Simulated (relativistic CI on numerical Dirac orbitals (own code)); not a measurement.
**Line list: Forbidden lines, Fl14+**

Calculated at this level of theory: Dirac-Coulomb-Breit CI, separate exchange-only KLI orbitals for each configuration, a model potential for QED, unscaled Slater integrals (own radial code, finite nucleus).

Configuration list (outside the closed core [Xe] 4f14 5d10): 5f¹⁴6s²6p⁶, 5f¹⁴6s²6p⁵6d, 5f¹⁴6s²6p⁵6f, 5f¹⁴6s6p⁶6d, 5f¹³6s²6p⁶6d, 5f¹⁴6s²6p⁵7s, 5f¹³6s²6p⁶5g, 5f¹⁴6s²6p⁵6g, 5f¹³6s²6p⁶7s, 5f¹⁴6s6p⁶6f, 5f¹⁴6s²6p⁵7p. Double excitations out of closed p, d and f shells are left out; levels of such configurations are missing from the list, as are those of other unlisted configurations, and high levels can miss mixing partners.

```tsv
λ vac (nm)	Lower	Upper	Type	A (s⁻¹)	gf	Branching (%)
22.622	5f¹⁴6s²6p⁵6d ³P°0 [2]	5f¹³6s²6p⁶6d ¹D°2 [22]	E2	1.35e+04	5.16e-07	25.4
22.982	5f¹⁴6s²6p⁵6d ³P°0 [2]	5f¹³6s²6p⁶6d ¹D°2 [20]	E2	2.96e+03	1.17e-07	5.5
23.784	5f¹⁴6s²6p⁵6d ³P°1 [3]	5f¹³6s²6p⁶6d ¹D°2 [20]	E2	2.61e+03	1.11e-07	4.8
24.006	5f¹⁴6s²6p⁵6d ³F°3 [4]	5f¹³6s²6p⁶6d ¹D°2 [22]	E2	1.21e+04	5.21e-07	22.7
24.006	5f¹⁴6s²6p⁵6d ³F°3 [4]	5f¹³6s²6p⁶6d ¹D°2 [22]	M1	1.35e+04	5.84e-07	25.5
24.242	5f¹⁴6s²6p⁵6d ³D°2 [5]	5f¹³6s²6p⁶6d ¹D°2 [22]	M1	4.84e+03	2.13e-07	9.1
24.360	5f¹⁴6s²6p⁵6d ³F°3 [4]	5f¹³6s²6p⁶6d ³H°4 [21]	E2	1.55e+04	1.24e-06	62.6
24.412	5f¹⁴6s²6p⁵6d ³F°3 [4]	5f¹³6s²6p⁶6d ¹D°2 [20]	E2	2.27e+03	1.02e-07	4.2
24.412	5f¹⁴6s²6p⁵6d ³F°3 [4]	5f¹³6s²6p⁶6d ¹D°2 [20]	M1	2.56e+03	1.14e-07	4.7
24.603	5f¹⁴6s²6p⁵6d ³D°2 [5]	5f¹³6s²6p⁶6d ³H°4 [21]	E2	2.30e+03	1.87e-07	9.3
26.425	5f¹⁴6s²6p⁵6d ³F°4 [6]	5f¹³6s²6p⁶6d ³G°5 [25]	E2	1.81e+04	2.08e-06	37.2
26.555	5f¹⁴6s²6p⁵6d ³F°4 [6]	5f¹³6s²6p⁶6d ³F°4 [24]	E2	7.08e+03	6.74e-07	14.1
26.630	5f¹⁴6s²6p⁵6d ³F°4 [6]	5f¹³6s²6p⁶6d ³D°3 [23]	E2	2.14e+03	1.59e-07	4.1
26.921	5f¹⁴6s²6p⁵6d ³P°1 [3]	5f¹³6s²6p⁶6d ³F°3 [14]	E2	2.71e+04	2.06e-06	49.9
27.022	5f¹⁴6s²6p⁵6d ³P°0 [2]	5f¹³6s²6p⁶6d ³P°2 [12]	E2	2.57e+04	1.40e-06	36.9
27.107	5f¹⁴6s²6p⁵6d ¹D°2 [7]	5f¹³6s²6p⁶6d ³F°4 [24]	E2	1.51e+04	1.49e-06	30.0
27.185	5f¹⁴6s²6p⁵6d ¹D°2 [7]	5f¹³6s²6p⁶6d ³D°3 [23]	E2	2.98e+04	2.31e-06	56.5
27.420	5f¹⁴6s²6p⁵6d ³F°3 [4]	5f¹³6s²6p⁶6d ³G°4 [15]	E2	1.41e+04	1.43e-06	29.1
27.546	5f¹⁴6s²6p⁵6d ³F°4 [6]	5f¹³6s²6p⁶6d ³H°6 [18]	E2	4.50e+04	6.65e-06	96.1
27.728	5f¹⁴6s²6p⁵6d ³D°2 [5]	5f¹³6s²6p⁶6d ³G°4 [15]	E2	3.40e+04	3.53e-06	70.2
27.729	5f¹⁴6s²6p⁵6d ³F°3 [4]	5f¹³6s²6p⁶6d ³F°3 [14]	E2	3.12e+03	2.52e-07	5.7
27.863	5f¹⁴6s²6p⁵6d ¹D°2 [7]	5f¹³6s²6p⁶6d ³H°4 [21]	E2	1.91e+03	2.00e-07	7.7
27.932	5f¹⁴6s²6p⁵6d ¹D°2 [7]	5f¹³6s²6p⁶6d ¹D°2 [20]	E2	2.53e+04	1.48e-06	46.9
28.044	5f¹⁴6s²6p⁵6d ³D°2 [5]	5f¹³6s²6p⁶6d ³F°3 [14]	E2	2.33e+04	1.92e-06	42.9
28.137	5f¹⁴6s²6p⁵6d ³P°1 [3]	5f¹³6s²6p⁶6d ³P°2 [12]	E2	3.18e+04	1.89e-06	45.8
28.254	5f¹⁴6s²6p⁵6d ³D°3 [8]	5f¹³6s²6p⁶6d ³G°5 [25]	E2	2.73e+04	3.59e-06	56.2
28.331	5f¹⁴6s²6p⁵6d ³F°3 [4]	5f¹³6s²6p⁶6d ³H°5 [13]	E2	4.02e+04	5.32e-06	99.5
28.402	5f¹⁴6s²6p⁵6d ³D°3 [8]	5f¹³6s²6p⁶6d ³F°4 [24]	E2	2.51e+04	2.73e-06	50.0
28.487	5f¹⁴6s²6p⁵6d ³D°3 [8]	5f¹³6s²6p⁶6d ³D°3 [23]	E2	1.03e+04	8.81e-07	19.6
29.234	5f¹⁴6s²6p⁵6d ³D°3 [8]	5f¹³6s²6p⁶6d ³H°4 [21]	E2	1.39e+03	1.60e-07	5.6
29.309	5f¹⁴6s²6p⁵6d ³D°3 [8]	5f¹³6s²6p⁶6d ¹D°2 [20]	E2	2.91e+03	1.87e-07	5.4
29.367	5f¹⁴6s²6p⁵6d ³D°2 [5]	5f¹³6s²6p⁶6d ³P°2 [12]	E2	8.53e+03	5.52e-07	12.3
32.394	5f¹⁴6s²6p⁵6d ¹P°1 [9]	5f¹³6s²6p⁶6d ³D°3 [23]	E2	4.55e+03	5.01e-07	8.6
33.461	5f¹⁴6s²6p⁵6d ¹P°1 [9]	5f¹³6s²6p⁶6d ¹D°2 [20]	E2	8.13e+03	6.82e-07	15.1
35.298	5f¹⁴6s²6p⁵6d ³P°0 [2]	5f¹⁴6s²6p⁵7s ³P°2 [10]	E2	1.90e+04	1.78e-06	8.1
37.225	5f¹⁴6s²6p⁵6d ³P°1 [3]	5f¹⁴6s²6p⁵7s ³P°2 [10]	E2	4.49e+04	4.66e-06	19.1
38.789	5f¹⁴6s²6p⁵6d ³F°3 [4]	5f¹⁴6s²6p⁵7s ³P°2 [10]	E2	4.42e+04	4.99e-06	18.9
39.408	5f¹⁴6s²6p⁵6d ³D°2 [5]	5f¹⁴6s²6p⁵7s ³P°2 [10]	E2	4.99e+04	5.81e-06	21.3
46.761	5f¹⁴6s²6p⁵6d ³F°4 [6]	5f¹⁴6s²6p⁵7s ³P°2 [10]	E2	5.59e+04	9.17e-06	23.8
52.807	5f¹⁴6s²6p⁵6d ³D°3 [8]	5f¹⁴6s²6p⁵7s ³P°2 [10]	E2	1.51e+04	3.15e-06	6.4
155.31	5f¹⁴6s²6p⁵6d ³D°2 [5]	5f¹⁴6s²6p⁵6d ³D°3 [8]	M1	2.15e+03	5.43e-06	71.8
160.14	5f¹⁴6s²6p⁵6d ³P°1 [3]	5f¹⁴6s²6p⁵6d ¹D°2 [7]	M1	1.46e+03	2.81e-06	53.0
173.79	5f¹³6s²6p⁶6d ³H°5 [13]	5f¹³6s²6p⁶6d ³H°4 [21]	M1	2.74e+03	1.12e-05	11.1
185.14	5f¹³6s²6p⁶6d ³H°5 [13]	5f¹³6s²6p⁶6d ³H°6 [18]	M1	1.80e+03	1.20e-05	3.9
227.51	5f¹⁴6s²6p⁵6d ³F°3 [4]	5f¹⁴6s²6p⁵6d ³F°4 [6]	M1	9.54e+02	6.66e-06	99.7
```

Terms are leading LS components. Brackets give the number of a level in order of energy, since labels repeat. The list gives strong lines, with weight on those to low levels. Levels whose partners in the same complex of configurations lie outside the list can be far off, and so can their lines. Rates are taken at the computed energies, electric ones in the length gauge.

At this charge energies of transitions that change n are usually good to better than 1 %, and those within a shell (Δn = 0) to a few per cent. Levels and lines within the n = 5 or 6 shells can be off by up to 10 % or somewhat more, and those that change n by about 2 %, since core polarisation is missing.

LS names give the leading component of a level, which can be under half, so a name can repeat, a term be missing and a line seem to break the LS rules.

Time and hardware: the calculation behind this needed 1.3 s (wall time) on one thread of Arm Neoverse V2. The host was shared with other jobs, which can slow a run.
